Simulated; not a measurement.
`CO[SiH](N)O` → `CON` + `O[SiH]`  (silylene formation by 1,1-elimination)

Calculated with an electronic-structure code (gas phase, PBE0-D4/def2-TZVP geometries, no zero-point term in ΔE). CCSD(T)/CBS is the MP2 limit (def2-TZVPP, def2-QZVPP) plus CCSD(T) − MP2 in def2-TZVPP, frozen cores. This one scheme is used for every species. DFT in def2-TZVPP. B3LYP here is the variant with VWN-RPA as its local correlation; programs differ in this. HSE06 is defined as in plane-wave codes. One conformer a species, not always the lowest.

`CO[SiH](N)O`:

```xyz
12

C    -1.792   -0.193    0.926
O    -0.472    0.295    0.848
Si    0.459    0.205   -0.491
N     2.067    0.671   -0.196
O     0.376   -1.369   -0.958
H    -1.829   -1.269    0.731
H    -2.167   -0.003    1.933
H    -2.450    0.315    0.210
H    -0.061    1.114   -1.546
H     2.610    0.219    0.524
H     2.324    1.641   -0.290
H     0.936   -1.626   -1.691
```

`CON`:

Z-matrix (Å, degrees):
```
C
O 1 1.406
H 1 1.095 2 111.5
H 1 1.095 2 111.5 3 121.8
H 1 1.092 2 106.0 3 -119.1
N 2 1.417 1 108.7 3 -60.9
H 6 1.017 2 104.6 1 124.4
H 6 1.017 2 104.6 1 -124.4
```

`O[SiH]`:

Cartesian coordinates in Å:
```
O 0.056 -0.610 0.478
Si 0.160 0.510 -0.739
H 0.589 -1.397 0.336
H -0.804 1.497 -0.075
```

| level | ΔE (kcal/mol) | difference from CCSD(T)/CBS |
| --- | --- | --- |
| LDA (SPW92) | 140.1 | -0.7 |
| PBE-D4 | 131.2 | -9.6 |
| revPBE-D4 | 129.7 | -11.1 |
| BLYP-D4 | 129.5 | -11.3 |
| r2SCAN-D4 | 142.4 | 1.6 |
| B97M-V | 138.1 | -2.7 |
| PBE0-D4 | 138.3 | -2.5 |
| B3LYP-D4 | 136.2 | -4.6 |
| r2SCANh-D4 | 143.9 | 3.1 |
| r2SCAN0-D4 | 146.0 | 5.2 |
| HSE06-D4 | 138.2 | -2.6 |
| BHLYP-D4 | 144.0 | 3.2 |
| CAM-B3LYP-D4 | 139.9 | -0.9 |
| ωB97X-V | 139.0 | -1.8 |
| ωB97M-V | 137.5 | -3.3 |
| B2PLYP | 137.9 | -2.9 |
| PBE-QIDH | 144.5 | 3.7 |
| PBE | 128.8 | -12.0 |
| revPBE | 123.8 | -17.0 |
| r2SCAN | 141.7 | 0.9 |
| PBE0 | 136.3 | -4.5 |
| B3LYP | 132.4 | -8.4 |
| HSE06 | 136.2 | -4.6 |
| BHLYP | 141.0 | 0.2 |
| CAM-B3LYP | 137.8 | -3.0 |
| LC-ωPBE | 141.1 | 0.3 |
| HF/def2-SVP | 134.6 | -6.2 |
| MP2/def2-SVP | 135.4 | -5.4 |
| CCSD/def2-SVP | 127.6 | -13.2 |
| CCSD(T)/def2-SVP | 126.6 | -14.2 |
| HF/def2-TZVPP | 142.3 | 1.5 |
| MP2/def2-TZVPP | 145.8 | 5.0 |
| SCS-MP2/def2-TZVPP | 141.4 | 0.6 |
| CCSD/def2-TZVPP | 138.7 | -2.1 |
| CCSD(T)/def2-TZVPP | 138.1 | -2.7 |
| HF/def2-QZVPP | 142.9 | 2.1 |
| SCS-MP2/def2-QZVPP | 143.4 | 2.6 |
| HF/CBS(def2) | 143.0 | 2.2 |
| MP2/CBS(def2) | 148.6 | 7.8 |
| CCSD/CBS(def2) | 141.5 | 0.7 |
| CCSD(T)/CBS | 140.8 | 0 |

Largest T1 diagnostic among the species: 0.016.

From BLYP to BHLYP (50 % exact exchange), in def2-TZVPP and without D4, ΔE moves by +16.5 kcal/mol. Leaving LDA and LC-ωPBE aside and taking each functional with its dispersion term where it has one, the values spread over 16.5 kcal/mol, from BLYP-D4 to r2SCAN0-D4. LDA lies +11.4 kcal/mol from PBE without D4.

CCSD(T)/CBS has its own doubt, a few kJ/mol and more with outer-core shells, so smaller differences from it don't rank the levels.

Wall-clock times of runs on species here (4 to 12 atoms): BLYP-D4/def2-TZVPP single point (3 runs), 0.3 to 2.2 s each; PBE0-D4/def2-TZVPP single point (3 runs), 0.3 to 3 s each; B3LYP-D4/def2-TZVPP single point (3 runs), 0.4 to 5 s each; r2SCAN-D4/def2-TZVPP single point (3 runs), 0.8 to 5.5 s each; wB97M-V/def2-TZVPP single point (3 runs), 1.2 to 12 s each; PBE0-D4/def2-TZVP vibrational analysis (3 runs), 6 s to 2.9 min each. They ran on 2 to 4 threads of various AMD EPYC and Arm Neoverse processors. The hosts were shared with other jobs. The program was a development build.
